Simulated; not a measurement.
Values are calculated unless marked as measured or tabulated.
Task: These are the eigenvalues of the occupied orbitals of an atom or ion with whole-number occupations (eV). Code: a radial shooting solver on a logarithmic mesh with Libxc functionals. Model: scalar-relativistic Kohn-Sham, PBE, spin-polarised, spherical densities, finite nucleus; Fermi nuclear charge, rms radius of each element as measured or else 0.836 A^(1/3) + 0.57 fm.

orbital  eigenvalue
1s up     -101308.7
1s down   -101308.7
2s up     -18535.38
2s down   -18535.37
2p up     -15675.99
2p down   -15675.99
3s up     -4572.345
3s down   -4572.344
3p up     -3766.005
3p down   -3766.003
3d up     -3003.863
3d down   -3003.862
4s up     -1106.139
4s down   -1106.137
4p up     -842.0798
4p down   -842.0769
4d up     -555.3772
4d down   -555.3739
4f up     -244.1685
4f down   -244.1651
5s up     -221.4953
5s down   -221.4899
5p up     -143.5250
5p down   -143.5173
5d up      -57.5987
5d down    -57.5845
6s up      -28.3903
6s down    -28.3553
6p up      -12.2221
6p down    -12.1165
7s up       -2.3538

Which element is it, and in what charge state? The configuration may be excited. Open shells, if any, are filled with parallel spins first.

Result: Z = 87, francium, charge 0: Fr in [Rn] 7s1. The list shows which subshells hold electrons but not how many an open one holds; the 1s level, -3723 hartree, gives Z - s = 86.3 by -(Z - s)^2/2, which with screening and relativity narrows Z to a few neighbours, and the depths of the outer levels then fix element, charge and occupations together.

The calculation behind this took 2.9 s of wall time on one thread (processor not recorded).
